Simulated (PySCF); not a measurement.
# Relativistic effects on the NMR shieldings of SMILES C[N+]#[C-]->[Pt]([Cl])([Cl])<-[C-]#[N+]C, C₄H₆Cl₂N₂Pt

Bonds: Pt1-Cl2 2.338 Å, Pt1-C3 1.951 Å, Pt1-Cl9 2.339 Å, Pt1-C10 1.952 Å, C3-N4 1.161 Å, N4-C5 1.404 Å, C10-N11 1.161 Å, N11-C12 1.404 Å. C5 carries H6, H7, H8; C12 carries H13, H14, H15.

[PySCF 2.14.0: GIAO shieldings; PBE0/pcSseg-1 (x2c-TZVPall-2c with s functions decontracted on Pt, pcSseg-1 with s functions decontracted on Cl), no solvent, finite nuclei, PBE0-D3(BJ)/def2-SVP geometry]

Equivalent atoms are averaged.

Isotropic shieldings, spin-free X2C:
| atoms | σ (ppm) |
| --- | --- |
| Pt1 | 2504 |
| Cl2/Cl9 | 1115.9 |
| N4/N11 | 95.0 |
| C3/C10 | 28.7 |
| C5/C12 | 157.1 |
| H6/H7/H8/H13/H14/H15 | 27.94 |

**Question.** Give the shieldings of the two-component calculation and the changes.

**Answer.** 
```json
{"atoms": "Pt1", "place against the nearest atom past Zn": "itself", "spin change": "+4403", "σ, full (ppm)": "6907"}
{"atoms": "Cl2/Cl9", "place against the nearest atom past Zn": "bonded", "spin change": "+9.6", "σ, full (ppm)": "1125.4"}
{"atoms": "N4/N11", "place against the nearest atom past Zn": "2 bonds away", "spin change": "-0.3", "σ, full (ppm)": "94.7"}
{"atoms": "C3/C10", "place against the nearest atom past Zn": "bonded", "spin change": "+14.7", "σ, full (ppm)": "43.5"}
{"atoms": "C5/C12", "place against the nearest atom past Zn": "3 bonds away", "spin change": "+0.3", "σ, full (ppm)": "157.4"}
{"atoms": "H6/H7/H8/H13/H14/H15", "place against the nearest atom past Zn": "4 bonds away", "spin change": "-0.02", "σ, full (ppm)": "27.92"}
```

Spin change: spin–orbit X2C less spin-free X2C; at a heavy nucleus it also holds the spin-dependent field terms, which shield all compounds of the element alike (a few ppm at F already). Among H and C the largest spin change is at C3/C10 (bonded): shielded by 14.7 ppm, so its chemical shift falls against a spin-free estimate.

**Question.** How much does spin–orbit coupling lower the total energy, and what happens to the HOMO–LUMO gap?

**Answer.** With screened-nuclear spin–orbit coupling the energy falls by 468.3 eV, nearly all of it in the cores of the heavy atoms; the gap goes from 5.00 to 4.88 eV.

Of two timed runs behind this (inputs of 15 atoms), the shorter took 3.4 min of wall time and the longer 15 min, on one thread of Arm Neoverse V2. The hosts were shared with other jobs, which can slow a run.
